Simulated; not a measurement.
A set of 12 reactions (ligand exchange), with CCSD(T)/CBS values in kJ/mol:

```tsv
reaction	ΔE
`B[N]1[CH2][AlH]1` + `C=C([SiH3])S` → `BSC(=C)[SiH3]` + `[CH2]1[NH][AlH]1`	30.5
`C[Si](N)(F)Cl` + `CCO` → `CCO[Si](C)(F)Cl` + NH₃	-53.6
`CCB(S)O[SiH3]` + `O[SiH3]` → `[SiH3]OB(S)O[SiH3]` + `CC`	-118.3
`P[SiH2][GaH2]` + `N=C=O` → `O=C=NP` + `[SiH3][GaH2]`	36.0
`C=C(C)[SiH3]` + `F[SiH2]N[SiH3]` → `F[SiH2]N([SiH3])[SiH3]` + `C=CC`	-56.9
`C[SiH](O)Br` + `C=C[SiH](O)O` → `C=C[Si@@H](O)O[Si@@H](C)O` + HBr	-23.9
`OCCO[SiH3]` + `N[SiH2]S` → `N[SiH2]S[SiH3]` + `OCCO`	24.4
`CB(F)[SiH2]O` + `N[SiH2][SiH3]` → `O[SiH2]N[SiH2][SiH3]` + `CBF`	-116.7
`Cl[SiH2][ZnH]` + H₂S → `S[SiH2]Cl` + `[ZnH2]`	-39.8
`[NH2][GeH2][NH][SiH](N)F` + HCl → `N[SiH](F)Cl` + `[NH2][GeH2][NH2]`	-13.3
`F[SiH](Cl)C[SiH3]` + `O[Si]1(O)CO1` → `O[Si]1(O[SiH3])CO1` + `C[SiH](F)Cl`	-101.1
`F[SiH](F)S[SiH3]` + `[OH][GeH2][OH]` → `[OH][GeH2][O][SiH3]` + `F[SiH](F)S`	-42.0
```

Calculated with an electronic-structure code (gas phase, PBE0-D4/def2-TZVP geometries, no zero-point term in ΔE). CCSD(T)/CBS is the MP2 limit (def2-TZVPP, def2-QZVPP) plus CCSD(T) − MP2 in def2-TZVPP, frozen cores. This one scheme is used for every species. DFT in def2-TZVPP. B3LYP here is the variant with VWN-RPA as its local correlation; programs differ in this. For Br, Ga, Ge outer-core shells are correlated without core-valence functions, which leaves a few kJ/mol of doubt a bond. Scalar relativity is left out up to krypton. One conformer a species, not always the lowest.

(1) Give the mean, mean absolute and largest difference (level minus CCSD(T)/CBS, kJ/mol) for: PBE-D4, r2SCAN-D4, B3LYP-D4, ωB97X-V, ωB97M-V, B2PLYP, r2SCAN, PBE0, B3LYP, HF/def2-TZVPP, MP2/def2-TZVPP, CCSD/def2-TZVPP, HF/CBS(def2), MP2/CBS(def2). (Estimate.)

The largest T1 diagnostic in the set is 0.018, for `N=C=O` (customary mark 0.02).

CCSD(T)/CBS is a level of theory with its own doubt, and the functionals carry their triple-zeta basis error, so these figures describe this set and don't rank the functionals.

Answers

(1) Computed: 
| level | mean | mean absolute | largest |
| --- | --- | --- | --- |
| PBE-D4 | 5.3 | 8.8 | 18.4 |
| r2SCAN-D4 | 0.4 | 3.1 | 6.3 |
| B3LYP-D4 | -1.1 | 3.9 | -9.0 |
| ωB97X-V | 0.1 | 2.6 | -6.2 |
| ωB97M-V | -0.4 | 2.2 | -6.0 |
| B2PLYP | -1.0 | 4.5 | -9.1 |
| r2SCAN | 0.7 | 3.7 | -7.9 |
| PBE0 | 4.0 | 7.3 | 15.4 |
| B3LYP | 0.5 | 7.4 | -12.1 |
| HF/def2-TZVPP | -6.5 | 13.0 | -25.1 |
| MP2/def2-TZVPP | -1.5 | 2.3 | -9.4 |
| CCSD/def2-TZVPP | -1.0 | 3.5 | -7.8 |
| HF/CBS(def2) | -7.4 | 14.1 | -26.4 |
| MP2/CBS(def2) | -1.1 | 3.0 | -8.5 |

Wall times of runs on species here (2 to 18 atoms): PBE-D4/def2-TZVPP single point (48 runs), 0.2 to 6.5 s each on 2 to 4 threads, plus one NVIDIA H100 GPU for 7 of the runs; B97M-V/def2-TZVPP single point (33 runs), 0.55 to 15 s each on 2 to 4 threads; CCSD(T)/def2-QZVPP single point (10 runs), 0.95 s to 4.8 min each on 2 threads, plus one NVIDIA H100 GPU for 4 of the runs; PBE0-D4/def2-TZVP vibrational analysis (32 runs), 1.5 s to 3.6 min each on 2 to 4 threads, plus one NVIDIA H100 GPU for one of the runs. They ran on various AMD EPYC, Arm Neoverse and Intel Xeon processors (where recorded). Some hosts and some GPUs were shared, and the program was a development build.
